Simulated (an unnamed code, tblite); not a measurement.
Cost and result up the ladder for C₉H₁₆B⁻, a doped cluster cut from the lattice of diamond (B on a surface site) (26 atoms). Total charge -1; singlet. Geometry: PBE-D4/def2-SVP.

```csv
atom,x (Å),y (Å),z (Å)
C1,-0.991,-1.081,-0.986
C2,-1.371,1.244,-0.061
C3,-0.719,-0.661,1.473
C4,1.284,-1.212,0.065
C5,1.046,1.105,1.056
C6,0.757,0.659,-1.556
C7,-1.520,-0.266,0.214
C8,0.515,-0.826,-1.217
B9,0.230,1.598,-0.298
C10,0.791,-0.399,1.281
H11,-1.560,-0.808,-1.904
H12,-1.168,-2.171,-0.812
H13,-1.994,1.515,-0.949
H14,-1.800,1.814,0.800
H15,-0.889,-1.740,1.708
H16,-1.090,-0.081,2.349
H17,1.163,-2.305,0.265
H18,2.374,-1.034,-0.086
H19,0.723,1.669,1.966
H20,2.147,1.277,0.963
H21,0.227,0.905,-2.510
H22,1.846,0.811,-1.762
H23,-2.589,-0.556,0.381
H24,0.857,-1.503,-2.041
H25,0.406,2.827,-0.527
H26,1.325,-0.781,2.190
```

The unnamed code on 2 threads of AMD EPYC 7R13 on a shared host and a share (18 GiB) of an NVIDIA H100 80GB HBM3; xTB runs through tblite. Times are rough, summed over both states, and most runs start from the orbitals of an earlier one. PBE0-D4/def2-TZVP serves as the yardstick here, not as an exact answer. The other state is a doublet.

The xTB rows come from tblite. Single mean-field runs in def2-TZVP are fitted with def2-universal-jkfit. HOMO above LUMO, or a gap near zero within one spin, warns that the state may not be the lowest or that an electron is smeared out.

Raw xTB energies of ions are shifted by several eV.

```
                          level  functions  wall time  vertical IE (eV)  difference from PBE0-D4/def2-TZVP (eV)                                  remarks
                       GFN2-xTB         56          –              7.39                                    3.66                                        –
                       GFN1-xTB         72          –              8.70                                    4.98                                        –
          LDA (SPW92)/def2-TZVP        406        9 s              3.44                                   -0.28  gap within one spin near zero (doublet)
 PBE-D4/def2-TZVP (with forces)        406       10 s              3.40                                   -0.32  gap within one spin near zero (doublet)
PBE0-D4/def2-TZVP (with forces)        406       13 s              3.73                                    0.00                                        –
```
